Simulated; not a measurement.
Q: All-electron atom: Rg I in [Rn] 5f14 6d10 7s1 (a chosen configuration; the ground configuration is not known). All-electron calculation, scalar-relativistic Kohn-Sham, LDA (Slater exchange, Perdew-Wang correlation), spin-polarised, spherical densities, finite nucleus; open shells are filled with parallel spins first (spin-orbit coupling, left out, can overturn this in heavy ions); Fermi nuclear charge, rms radius 6.05 fm (estimated from 0.836 A^(1/3) + 0.57 fm); hard spherical wall at 7 bohr. Program: a radial shooting solver on a logarithmic mesh with Libxc functionals. Some entries of the table are withheld. Estimate them.

orbital  occ.  eigenvalue (eV)  <r> (bohr)  <1/r> (bohr^-1)
1s up       1        -187345.3    0.009989            182.5
1s down     1        -187345.3    0.009989            182.5
2s up       1        -37959.78     0.04193            43.11
2s down     1        -37959.77     0.04193            43.11
2p up       3        -28726.89     0.04206            30.98
2p down     3        -28726.88     0.04206            30.98
3s up       1        -10140.25      0.1094            15.40
3s down     1        -10140.24      0.1094            15.40
3p up       3        -7673.798      0.1187            12.12
3p down     3        -7673.791      0.1187            12.12
3d up       5        -6143.234      0.1095            10.92
3d down     5        -6143.227      0.1095            10.92
4s up       1        -2873.098      0.2334            6.738
4s down     1        -2873.088      0.2334            6.738
4p up       3        -2074.616      0.2613            5.499
4p down     3        -2074.604      0.2613            5.499
4d up       5        -1492.510      0.2699            4.922
4d down     5        -1492.498      0.2699            4.922
4f up       7        -947.4021      0.2564            4.565
4f down     7        -947.3910      0.2564            4.565
5s up       1        -732.7810      0.4611            3.193
5s down     1        -732.7651      0.4611            3.193
5p up       3        -467.0079      0.5330            2.616
5p down     3        -466.9881      0.5330            2.616
5d up       5        -256.0590      0.6028            2.229
5d down     5        -256.0332      0.6028            2.229
6s up       1        -126.1690      0.9503            1.437
6s down     1        -126.1279      0.9501            1.437
5f up       7         -63.1226      0.7303            1.779
5f down     7         -63.0889      0.7301            1.780
6p up       3         -56.3168       1.198            1.098
6p down     3         -56.2208       1.197            1.099
7s up       1          -8.6990       2.541           0.4970
7s down     0          -8.1943       2.547           0.4967
6d up       5          -6.6060       1.859           0.7020
6d down     5          -6.2713       1.849           0.7065
7p up       0          -0.1477         (1)           0.3336
7p down     0           0.2499         (2)           0.3298
7d up       0           6.7590       4.315           0.2936
7d down     0           6.9679       4.337           0.2908
6f up       0           9.5422       4.371           0.2482
6f down     0           9.8053       4.402           0.2459

A: 
(1) 7p up <r> (bohr): 3.581
(2) 7p down <r> (bohr): 3.614

Time and hardware: the run behind this took 0.48 s of wall time on one thread (processor not recorded).
